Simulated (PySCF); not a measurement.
How methods differ on the ionisation energy of U

U [Rn] 5f3 6d1 7s2 (high-spin determinant) → U⁺ [Rn] 5f3 7s2 (high-spin determinant), as a difference of total energies. Calculation: PySCF 2.14, in ANO-RCC-VTZP (9s8p6d4f2g1h, 120 functions); scalar relativity by spin-free X2C-1e. Correlated levels: valence and next inner shell: [Kr] 4d10 4f14 frozen. The calculations carry no spin-orbit coupling.

```json
{"method": "UHF", "ionisation energy (eV)": "5.100"}
{"method": "MP2 (valence and next inner shell)", "ionisation energy (eV)": "5.578"}
{"method": "SCS-MP2 (valence and next inner shell)", "ionisation energy (eV)": "5.429"}
{"method": "CCSD (valence and next inner shell)", "ionisation energy (eV)": "5.642"}
{"method": "CCSD(T) (valence and next inner shell)", "ionisation energy (eV)": "5.720"}
```

**Question.** How much does correlation contribute at CCSD(T) (valence and next inner shell)?

**Answer.** 5.720 − (5.100) = 0.620 eV, measured against UHF.

A first-order spin-orbit estimate (lowest level to lowest level, LS coupling) adds 0.211 eV.

Errors of the correlated levels include the incompleteness of this basis and the frozen core.

One determinant can mix LS terms or lose the atom's symmetry, so its energy needn't be that of a pure term.

For comparison: 6.194 eV (measured; NIST Atomic Spectra Database, ionization energies).
